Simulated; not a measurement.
Stretching the Al1–H4 bond in Al2Br2H4 (SMILES [AlH2][Br].[AlH2][Br]) (multiplicity 1 held, fragments rigid). Energies count from the point at 1.566 Å.
Geometry at that point (charge 0, multiplicity 1):
```xyz
8

Al     1.712     0.013    -0.009
Al    -1.712    -0.013    -0.012
Br    -0.014     1.798    -0.005
H      2.419     0.027     1.389
H      2.394     0.010    -1.419
Br     0.014    -1.798     0.015
H     -2.421    -0.011     1.384
H     -2.391    -0.027    -1.424
```

R- and RO- levels are restricted; in cc, def2 and unpolarised 6-31G sets they are followed outwards from rest. Active spaces are followed from a long bond inwards. Levels need not reach the same state.

Correlated levels freeze the cores. Filled d and f shells under p-block atoms count as core.

The values were computed with an electronic-structure code.

Energies in kcal/mol.

| R (Å) | R-HF/def2-SVP | R-CCSD/def2-SVP | R-CCSD(T)/def2-SVP | FIC-MRCISD+Q on CASSCF(2,2)/def2-SVP |
|---|---|---|---|---|
| 1.253 | 26.6 | 26.2 | 26.3 | 26.2 |
| 1.410 | 5.3 | 5.2 | 5.3 | 5.3 |
| 1.566 | 0.0 | 0.0 | 0.0 | 0.0 |
| 1.723 | 3.6 | 3.4 | 3.3 | 3.3 |
| 1.880 | 12.0 | 11.2 | 11.0 | 11.0 |
| 2.115 | 28.5 | 26.2 | 25.8 | 25.7 |
| 2.349 | 46.2 | 41.5 | 40.7 | 40.6 |
| 2.741 | 73.7 | 62.9 | 61.2 | 61.0 |
| 3.133 | 96.9 | 77.4 | 74.2 | 74.2 |
| 3.602 | 119.5 | 87.1 | 80.8 | 82.2 |
| 4.229 | 142.0 | 92.4 | 80.5 | 85.7 |
| 5.012 | 160.9 | 94.2 | 77.2 | 86.6 |

Doubts at one or more of the structures used: a restricted determinant that unrestricted orbitals would lower (R-HF/def2-SVP, R-CCSD/def2-SVP, R-CCSD(T)/def2-SVP); other coupled-cluster roots lie near (R-CCSD/def2-SVP, R-CCSD(T)/def2-SVP); T1 above 0.05 (R-CCSD/def2-SVP, R-CCSD(T)/def2-SVP).
